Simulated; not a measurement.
The thallium ion Tl2+, 79 electrons, occupied as [Xe] 4f14 5d9 6s1 6d1 (not the ground configuration). All-electron calculation, scalar-relativistic Kohn-Sham, exchange-only PBE, spin-polarised, spherical densities, point nucleus; open shells are filled with parallel spins first (spin-orbit coupling, left out, can overturn this in heavy ions). Program: a radial shooting solver on a logarithmic mesh with Libxc functionals.

Local quantities along the radius. ELF = 1/(1 + alpha^2) is the electron localisation function; alpha = (tau - tau_W)/tau_unif compares the Pauli kinetic energy density with that of the uniform gas (summed over spins); 4 pi r^2 rho is in e/bohr; -r V(r) is the screened charge that the Kohn-Sham potential of spin up presents (atomic units); r v_xc is r times the local exchange-correlation potential of spin up (hartree bohr). tau is taken from the large components.

r (bohr)	ELF	alpha	4 pi r^2 rho	-r V(r)	r v_xc
0.000998	1.000	0.02237	11.72	80.53	-0.1464
0.001363	0.999	0.02476	18.24	80.33	-0.1684
0.001878	0.999	0.02869	28.08	80.05	-0.1995
0.002586	0.999	0.03521	41.86	79.66	-0.2397
0.003532	0.998	0.04618	59.24	79.16	-0.2876
0.004865	0.996	0.06706	79.79	78.46	-0.3438
0.006699	0.988	0.1101	99.26	77.53	-0.4029
0.009226	0.958	0.2096	111.5	76.31	-0.4578
0.0126	0.831	0.4505	111.5	74.75	-0.4988
0.01736	0.505	0.9902	102.9	72.70	-0.5257
0.0239	0.333	1.415	101.9	70.08	-0.5593
0.03265	0.509	0.9823	122.9	66.95	-0.6812
0.04497	0.730	0.6076	150.3	63.01	-0.8325
0.06193	0.645	0.7417	144.1	58.24	-0.8978
0.08528	0.356	1.344	120.1	52.64	-0.8972
0.1165	0.536	0.9295	133.7	46.55	-1.072
0.1604	0.708	0.6419	135.9	39.73	-1.219
0.221	0.341	1.389	87.95	32.55	-1.107
0.3019	0.486	1.028	87.09	25.61	-1.269
0.4157	0.714	0.6328	87.87	18.95	-1.444
0.5725	0.424	1.166	45.20	13.49	-1.237
0.7884	0.414	1.190	25.83	9.400	-1.153
1.077	0.665	0.7091	18.91	6.512	-1.198
1.483	0.503	0.9942	8.904	4.572	-1.037
2.043	0.269	1.650	2.876	3.533	-0.8250
2.791	0.102	2.967	0.8393	3.008	-0.6662
3.843	0.074	3.530	0.3744	2.745	-0.6080
5.292	0.064	3.840	0.1777	2.537	-0.5039
7.288	0.013	8.807	0.03536	2.450	-0.4470
9.956	0.000	49.58	0.001931	2.251	-0.2505

On this mesh the ELF has minima near r = 0.024, 0.085, 0.26, 0.67 bohr, which separate the shells, and maxima near 0.053 (0.73), 0.16 (0.71), 0.42 (0.71), 1.1 (0.67).

Timing: the calculation behind this took 0.42 s on one thread (processor not recorded).
